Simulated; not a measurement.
Reactions of H$_{5}$OSbSeSi, SMILES `[OH][SbH][SiH2][SeH]`.

Calculated with an electronic-structure code (gas phase, PBE0-D4/def2-TZVP geometries, no zero-point term in ΔE). CBS: MP2 limit from def2 TZ/QZ plus the TZ coupled-cluster correction, frozen cores. This one scheme is used for every species. DFT in def2-TZVPP. def2 core potentials past Kr. For Ga, Sb, Se outer-core shells are correlated without core-valence functions, which leaves a few kJ/mol of doubt a bond. Scalar relativity is left out up to krypton. One conformer a species, not always the lowest.

```tsv
reaction	CCSD/CBS(def2) (eV)	ωB97M-V (eV)	CCSD(T)/CBS(def2) (eV)
`[OH][SbH][SiH2][SeH]` + `C=N` → `N=C[SiH2][SeH]` + `[OH][SbH2]`	0.48	0.44	0.52
`[OH][SbH][SiH2][SeH]` + H₂ → `[SiH3][SeH]` + `[OH][SbH2]`	0.16	0.16	0.25
`[OH][SbH][SiH2][SeH]` + `[OH][GaH2]` → `[OH][GaH][SeH]` + `[OH][SbH][SiH3]`	-0.44	-0.40	-0.41
`[OH][SbH][SiH2][SeH]` + CH₃NH₂ → `CN[SiH2][SeH]` + `[OH][SbH2]`	-0.24	-0.27	-0.19
`[OH][SbH][SiH2][SeH]` + `CCS` → `SC[SiH2][SeH]` + `[CH3][SbH][OH]`	0.13	0.13	0.14
`[OH][SbH][SiH2][SeH]` + `N[SiH3]` → `[OH][SbH][NH][SiH3]` + `[SiH3][SeH]`	0.13	0.15	0.15
```

Largest T1 diagnostic: 0.015, for `[OH][GaH2]`.

Wall-clock times of runs on species here (2 to 11 atoms): PBE0-D4/def2-TZVPP single point (16 runs), 0.05 to 4.9 s each; PBE0-D4/def2-TZVP vibrational analysis (14 runs), 0.15 s to 3.1 min each. They ran on 2 to 4 threads of various AMD EPYC, Arm Neoverse and Intel Xeon processors (where recorded). Some hosts were shared, so the times are rough. The program was a development build.
